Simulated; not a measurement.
A set of 12 reactions (group exchange), with CCSD(T)/CBS values in kJ/mol:

```json
{"reaction": "`BN[SiH](C)Cl` + `F[C@H]1[SiH2][C@@H]1F` → `B[SiH]1[C@@H](F)[C@@H]1F` + `C[SiH](N)Cl`", "ΔE": "133.8"}
{"reaction": "`C[CH2][GeH2][SiH3]` + `CC(=O)O` → `CCCC(=O)O` + `[SiH3][GeH3]`", "ΔE": "22.3"}
{"reaction": "`OCCC[SiH3]` + `OC#CCO` → `OC#CC[SiH3]` + `OCCCO`", "ΔE": "-10.1"}
{"reaction": "`[SiH3]S[SiH2]Cl` + `BOC1CO1` → `BO[SiH2]S[SiH3]` + `ClC1CO1`", "ΔE": "0.6"}
{"reaction": "`O[CH2][Ga]([F])[Cl]` + `[SiH3]S` → `OC[SiH2]S` + `[F][GaH][Cl]`", "ΔE": "-8.8"}
{"reaction": "`N[SiH2][O][GeH2][NH2]` + `F[SiH3]` → `N[SiH2][SiH2]F` + `[NH2][GeH2][OH]`", "ΔE": "148.8"}
{"reaction": "`F[SiH2]OC[SiH3]` + `[NH2][AlH][Cl]` → `[NH2][Al]([Cl])[CH2][SiH3]` + `O[SiH2]F`", "ΔE": "-131.3"}
{"reaction": "`FC(F)=C(F)C(F)(F)F` + `FC(F)Br` → `FC(F)(F)C(F)(F)Br` + `FC=C(F)F`", "ΔE": "1.7"}
{"reaction": "`CCB(N)S` + `O[SiH2][SiH](O)F` → `C[Si@H](O)[Si@H](O)F` + `CB(N)S`", "ΔE": "-54.0"}
{"reaction": "`CBNCO` + `C[SiH](O)I` → `CB[SiH](O)I` + `CNCO`", "ΔE": "243.0"}
{"reaction": "`C[NH][AlH][OH]` + `CC` → `C[CH2][AlH][OH]` + CH₃NH₂", "ΔE": "106.0"}
{"reaction": "`B[SiH2]C(O)F` + `CNCOC` → `BNCOC` + `C[SiH2]C(O)F`", "ΔE": "-241.2"}
```

Computed with an electronic-structure code on PBE0-D4/def2-TZVP structures; ΔE is electronic, products minus reactants. CBS: MP2 limit from def2 TZ/QZ plus the TZ coupled-cluster correction, frozen cores. This one scheme is used for every species. DFT in def2-TZVPP. B3LYP here is the variant with VWN-RPA as its local correlation; programs differ in this. Elements past krypton have def2 core potentials. For Br, Ga, Ge, I outer-core shells are correlated without core-valence functions, which leaves a few kJ/mol of doubt a bond. Scalar relativity is left out up to krypton. One conformer a species, not always the lowest.

Give the mean, mean absolute and largest difference (level minus CCSD(T)/CBS, kJ/mol) for: PBE-D4, r2SCAN-D4, PBE0-D4, B2PLYP, PBE, r2SCAN, B3LYP, MP2/def2-TZVPP, SCS-MP2/def2-TZVPP, CCSD/def2-TZVPP, CCSD(T)/def2-TZVPP, HF/def2-QZVPP, SCS-MP2/def2-QZVPP, CCSD/CBS(def2). (Best estimate.)

The calculation gave: 
| level | mean | mean absolute | largest |
| --- | --- | --- | --- |
| PBE-D4 | -3.0 | 8.3 | -26.8 |
| r2SCAN-D4 | -1.5 | 3.2 | -10.6 |
| PBE0-D4 | -2.1 | 5.2 | -18.0 |
| B2PLYP | 1.3 | 2.9 | 7.6 |
| PBE | -3.1 | 8.7 | -30.6 |
| r2SCAN | -1.5 | 3.4 | -10.9 |
| B3LYP | 0.8 | 4.3 | 14.2 |
| MP2/def2-TZVPP | 1.4 | 4.5 | 11.6 |
| SCS-MP2/def2-TZVPP | 2.6 | 3.8 | 12.8 |
| CCSD/def2-TZVPP | 1.5 | 2.2 | 4.8 |
| CCSD(T)/def2-TZVPP | 1.0 | 1.4 | 3.6 |
| HF/def2-QZVPP | 4.6 | 8.1 | 20.9 |
| SCS-MP2/def2-QZVPP | 2.0 | 3.6 | 10.9 |
| CCSD/CBS(def2) | 0.5 | 0.9 | 2.4 |

The largest T1 diagnostic in the set is 0.016, for `B[SiH]1[C@@H](F)[C@@H]1F` (customary mark 0.02).

CCSD(T)/CBS is a level of theory with its own doubt, and the functionals carry their triple-zeta basis error, so these figures describe this set and don't rank the functionals.

Wall times of runs on species here (4 to 15 atoms): PBE-D4/def2-TZVPP single point (48 runs), 0.65 to 8.5 s each on 2 to 4 threads, plus one NVIDIA H100 GPU for 4 of the runs; PBE0-D4/def2-TZVPP single point (48 runs), 0.55 to 10 s each on 2 to 4 threads, plus one NVIDIA H100 GPU for 4 of the runs; MP2/def2-QZVPP single point (46 runs), 4.4 to 48 s each on 2 to 4 threads, plus one NVIDIA H100 GPU for 6 of the runs; PBE0-D4/def2-TZVP relaxation (48 runs), 2.7 s to 3.9 min each on 2 to 4 threads, plus one NVIDIA H100 GPU for 7 of the runs; PBE0-D4/def2-TZVP vibrational analysis (33 runs), 7.5 s to 4.5 min each on 2 to 4 threads, plus one NVIDIA H100 GPU for 4 of the runs; CCSD(T)/def2-QZVPP single point (2 runs), 13 s to 4.8 min each on 2 threads. They ran on various AMD EPYC, Arm Neoverse and Intel Xeon processors (where recorded). Some hosts and some GPUs were shared, and the program was a development build.
